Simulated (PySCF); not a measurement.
The aim was a calculation of H₂Ga (SMILES [GaH2]), doublet, geometry from GFN2-xTB (such geometries of metal compounds can be far from the true shape) (the spin is typed, not shown lowest) with B3LYP/def2-SVP (PySCF).

Here is a job for PySCF.
```python
from pyscf import gto, scf, dft

mol = gto.Mole()
mol.atom = '''
Ga    0,05144791    0.01309187    0.03530349
H    -0.52007380   -1.67523193   -0.40542734
H    -1.07481131    1.26938408   -0.68898100
'''
mol.basis = 'def2-svp'
mol.spin = 1
mol.verbose = 4
mol.build()

mf = dft.UKS(mol)
mf.xc = 'b3lyp'
mf.kernel()
```

It wrote (shortened):

```
PySCF version 2.14.0

[INPUT] verbose = 4
[INPUT] num. atoms = 3
[INPUT] num. electrons = 33
[INPUT] charge = 0
[INPUT] spin (= nelec alpha-beta = 2S) = 1
[INPUT] symmetry False subgroup None
[INPUT] Mole.unit = angstrom
[INPUT] Symbol           X                Y                Z      unit          X                Y                Z       unit  Magmom
[...]
nuclear repulsion = 0.175824404982487
number of shells = 18
number of NR pGTOs = 88
number of NR cGTOs = 42
basis = def2-svp
ecp = {}

******** <class 'pyscf.dft.uks.UKS'> ********
method = UKS
initial guess = minao
damping factor = 0
level_shift factor = 0
DIIS = <class 'pyscf.scf.diis.CDIIS'>
diis_start_cycle = 1
diis_space = 8
diis_damp = 0
SCF conv_tol = 1e-09
SCF conv_tol_grad = None
SCF max_cycles = 50
direct_scf = True
direct_scf_tol = 1e-13
number electrons alpha = 17  beta = 16
XC library pyscf.dft.libxc version 7.1.2
    S. Lehtola, C. Steigemann, M. J. T. Oliveira, and M. A. L. Marques,  SoftwareX 7, 1–5 (2018)
XC functionals = b3lyp
    P. J. Stephens, F. J. Devlin, C. F. Chabalowski, and M. J. Frisch,  J. Phys. Chem. 98, 11623 (1994)
radial grids:
    Treutler-Ahlrichs [JCP 102, 346 (1995); DOI:10.1063/1.469408] (M4) radial grids

becke partition: Becke, JCP 88, 2547 (1988); DOI:10.1063/1.454033
pruning grids: <function nwchem_prune>
grids dens level: 3
symmetrized grids: False
atomic radii adjust function: <function treutler_atomic_radii_adjust>
small_rho_cutoff = 0
Set gradient conv threshold to 3.16228e-05
tot grids = 40520
init E= -1924.91959908883

cycle= 1 E= -1925.38861310184  delta_E= -0.469  |g|= 0.31  |ddm|= 0.768

cycle= 2 E= -1923.8577997392  delta_E= 1.53  |g|= 0.652  |ddm|= 1.82
cycle= 3 E= -1925.41475669041  delta_E= -1.56  |g|= 0.0842  |ddm|= 1.78
cycle= 4 E= -1923.99523032867  delta_E= 1.42  |g|= 0.364  |ddm|= 1.67
cycle= 5 E= -1924.0418960186  delta_E= -0.0467  |g|= 0.325  |ddm|= 0.191
cycle= 6 E= -1924.32084713984  delta_E= -0.279  |g|= 0.337  |ddm|= 2.13
cycle= 7 E= -1924.31904925574  delta_E= 0.0018  |g|= 0.34  |ddm|= 0.00961
cycle= 8 E= -1924.31853650099  delta_E= 0.000513  |g|= 0.341  |ddm|= 0.0034
cycle= 9 E= -1924.31732802645  delta_E= 0.00121  |g|= 0.342  |ddm|= 0.00593
cycle= 10 E= -1925.41606937067  delta_E= -1.1  |g|= 0.0821  |ddm|= 1.34
cycle= 11 E= -1923.82365466717  delta_E= 1.59  |g|= 0.504  |ddm|=  1.8
cycle= 12 E= -1923.96421907622  delta_E= -0.141  |g|= 0.409  |ddm|= 0.459
cycle= 13 E= -1923.94381707355  delta_E= 0.0204  |g|= 0.426  |ddm|= 0.18
cycle= 14 E= -1923.88399271309  delta_E= 0.0598  |g|= 0.468  |ddm|= 0.252
cycle= 15 E= -1923.98210477552  delta_E= -0.0981  |g|= 0.393  |ddm|= 0.353
cycle= 16 E= -1923.98492852298  delta_E= -0.00282  |g|= 0.391  |ddm|= 0.111
cycle= 17 E= -1924.32029793434  delta_E= -0.335  |g|= 0.336  |ddm|=  2.2
cycle= 18 E= -1924.32056856384  delta_E= -0.000271  |g|= 0.336  |ddm|= 0.00151
cycle= 19 E= -1924.26926779643  delta_E= 0.0513  |g|= 0.396  |ddm|= 0.224
cycle= 20 E= -1924.32485116504  delta_E= -0.0556  |g|= 0.323  |ddm|= 0.282

cycle= 21 E= -1925.4165574463  delta_E= -1.09  |g|= 0.0905  |ddm|= 1.35
cycle= 22 E= -1923.91079617571  delta_E= 1.51  |g|= 0.45  |ddm|= 1.72

cycle= 23 E= -1923.88859140651  delta_E= 0.0222  |g|= 0.464  |ddm|= 1.25

cycle= 24 E= -1923.89536168885  delta_E= -0.00677  |g|= 0.461  |ddm|= 0.187

cycle= 25 E= -1923.90019331015  delta_E= -0.00483  |g|= 0.459  |ddm|= 0.42

cycle= 26 E= -1923.91510976646  delta_E= -0.0149  |g|= 0.447  |ddm|= 0.352

cycle= 27 E= -1924.06591893507  delta_E= -0.151  |g|= 0.298  |ddm|= 0.571
cycle= 28 E= -1925.41718276558  delta_E= -1.35  |g|= 0.0757  |ddm|= 1.62
cycle= 29 E= -1925.1145025709  delta_E= 0.303  |g|= 0.186  |ddm|= 1.33
cycle= 30 E= -1925.60921660018  delta_E= -0.495  |g|= 0.0721  |ddm|= 0.963
cycle= 31 E= -1925.61034079061  delta_E= -0.00112  |g|= 0.0611  |ddm|= 0.0263
cycle= 32 E= -1925.6106253003  delta_E= -0.000285  |g|= 0.0582  |ddm|= 0.0306
cycle= 33 E= -1925.61082865443  delta_E= -0.000203  |g|= 0.0565  |ddm|= 0.0168
cycle= 34 E= -1925.61274056844  delta_E= -0.00191  |g|= 0.0418  |ddm|= 0.248
cycle= 35 E= -1925.61379408516  delta_E= -0.00105  |g|= 0.0307  |ddm|= 0.227
cycle= 36 E= -1925.61443834292  delta_E= -0.000644  |g|= 0.0222  |ddm|= 0.259
cycle= 37 E= -1925.6150250454  delta_E= -0.000587  |g|= 0.00798  |ddm|= 0.359
cycle= 38 E= -1925.61511255158  delta_E= -8.75e-05  |g|= 0.000865  |ddm|= 0.158
cycle= 39 E= -1925.61511329488  delta_E= -7.43e-07  |g|= 0.000146  |ddm|= 0.0133
cycle= 40 E= -1925.61511331356  delta_E= -1.87e-08  |g|= 2.07e-05  |ddm|= 0.00237
cycle= 41 E= -1925.61511331401  delta_E= -4.5e-10  |g|= 2.19e-06  |ddm|= 0.000526
Extra cycle  E= -1925.61511331402  delta_E= -4.09e-12  |g|= 1.57e-06  |ddm|= 7.96e-06
converged SCF energy = -1925.61511331402  <S^2> = 1.7519579  2S+1 = 2.8298112
```

What went wrong, and how is it mended?

A coordinate of atom 1 has a decimal comma. The run ends without an error, but with the wrong result: -1925.61511 Eh against -1925.77684 Eh for the correct input (101.5 kcal/mol). Signs: nuclear repulsion 0.18 Eh in place of 18.04 Eh; <S^2> 1.75 in place of 0.76. Mend: use a decimal point.
```diff
 mol.atom = '''
-Ga    0,05144791    0.01309187    0.03530349
+    Ga    0.05144791    0.01309187    0.03530349
```
